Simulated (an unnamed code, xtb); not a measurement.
One start, two levels: [W(O)2F2]+ (intended: bonds W1–O2, W1–O3, W1–F4, W1–F5), positions of W1 and O3 exchanged.

```xyz
5

W      0.5180     1.4747     0.7674
O     -0.0144     0.2542    -1.7226
O      0.0249     0.0857    -0.0473
F     -1.6065    -0.4749     0.5764
F      1.0781    -1.3397     0.4262
```
Charge +1, spin multiplicity 2.

With GFN2-xTB in xtb 6.7.1 the first stationary point (first-order saddle, 132i cm⁻¹; Cs, probably held by the symmetry of the start) lies 10.60 eV below the start and is already rearranged (formed O2–O3); following the imaginary mode down by a further 0.342 eV gives a minimum with the same bonds; point group Cs.

Task: What does PBE0/def2-TZVP with def2 ECPs, unrestricted in the unnamed code give from the same start?

Result: A different structure: the first stationary point (minimum) lies 16.67 eV below the start; the intended bonds are there; point group C2v.
Bond lengths (Å): W1–O2 1.731, W1–O3 1.730, W1–F4 1.800, W1–F5 1.800; angles (°): O2–W1–O3 96.3, O2–W1–F4 110.4, O2–W1–F5 110.5, O3–W1–F4 110.5, O3–W1–F5 110.4, F4–W1–F5 116.8. Spin–orbit coupling is left out, which matters for heavy atoms. The multiplicity was held at 2; other spin states were not compared, and one may lie lower.
GFN2-xTB: This xTB method has no spin polarisation; the multiplicity only sets the occupations.
PBE0: <S²> = 0.82. Bonds are judged by distance (1.2 times the sum of covalent radii, 1.32 for bridging hydrogen, 1.5 where pieces are held stiffly; atoms across a flat four-ring of two O, N, S or halogen bridges, and doubly bridged s-block atoms, are not joined).
